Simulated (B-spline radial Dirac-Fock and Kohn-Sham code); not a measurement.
# Fl 6s: cross section and angular parameters

System: the free flerovium atom, [Rn] 5f14 6d10 7s2 7p2 (predicted ground configuration); threshold 169.7 eV (orbital energy of the model). Model: Dirac-Hartree-Slater photoionisation with a Latter tail; cross sections with all multipoles, angular parameters from the dipole term and its interference with E2. Program: an atomic code on a B-spline grid.

The run's input, task.json:

```json
{"items": [{
  "Z": 114,
  "q": 0,
  "cfg": [[1, 0, 2], [2, 0, 2], [2, 1, 6], [3, 0, 2], [3, 1, 6], [3, 2, 10], [4, 0, 2], [4, 1, 6], [4, 2, 10], [4, 3, 14], [5, 0, 2], [5, 1, 6], [5, 2, 10], [5, 3, 14], [6, 0, 2], [6, 1, 6], [6, 2, 10], [7, 0, 2], [7, 1, 2]],
  "A": 290,
  "rrms": 6.1036,
  "do": "xps",
  "hv": [55.6, 75.9, 79.8, 80, 84.2, 101.0, 150, 172.0, 189.0, 200, 224.0, 403.0, 563.0, 747.0, 1030.0, 1253.6, 1560.0, 1790.0, 2000, 2270.0, 2350.0, 3010.0, 5290.0, 5370.0, 5414.7, 5600.0, 6000, 9430.0, 10300.0, 15000]
}]}
```

Command: `python xray2_run.py task.json out`

For linearly polarised light dσ/dΩ = σ/(4π) [1 + β P₂(cos θ) + (δ + γ cos²θ) sin θ cos φ], with θ from the polarisation vector and φ the angle between the beam and the projection of the electron momentum on the plane normal to the polarisation.

| hν (eV) | σ (kb) | β | γ |
| --- | --- | --- | --- |
| 189 | 207 | -0.178 | 0.227 |
| 200 | 180 | -0.233 | 0.190 |
| 224 | 135 | -0.343 | 0.126 |
| 403 | 36.7 | -0.606 | -0.060 |
| 563 | 19.7 | -0.485 | 0.000 |
| 747 | 12.1 | -0.296 | 0.134 |
| 1030 | 7.14 | -0.050 | 0.328 |
| 1253.6 | 5.23 | 0.118 | 0.470 |
| 1560 | 3.69 | 0.293 | 0.629 |
| 1790 | ? | ? | ? |
| 2000 | 2.48 | 0.473 | 0.786 |
| 2270 | 2.03 | 0.560 | 0.858 |
| 2350 | 1.93 | 0.583 | 0.876 |
| 3010 | 1.30 | 0.741 | 0.989 |
| 5290 | 0.518 | 1.026 | 1.036 |
| 5370 | 0.505 | 1.033 | 1.033 |
| 5414.7 | 0.498 | 1.036 | 1.031 |
| 5600 | 0.471 | 1.050 | 1.023 |
| 6000 | 0.420 | 1.079 | 1.002 |
| 9430 | 0.198 | 1.247 | 0.764 |
| 10300 | 0.170 | 1.275 | 0.695 |
| 15000 | 0.0876 | 1.378 | 0.354 |

Question: Give the values at 1790 eV.

Answer: σ = 2.96 kb, β = 0.394, γ = 0.719.

Values without a named source are computed, but for edge energies of neutral atoms, which are taken from tables.
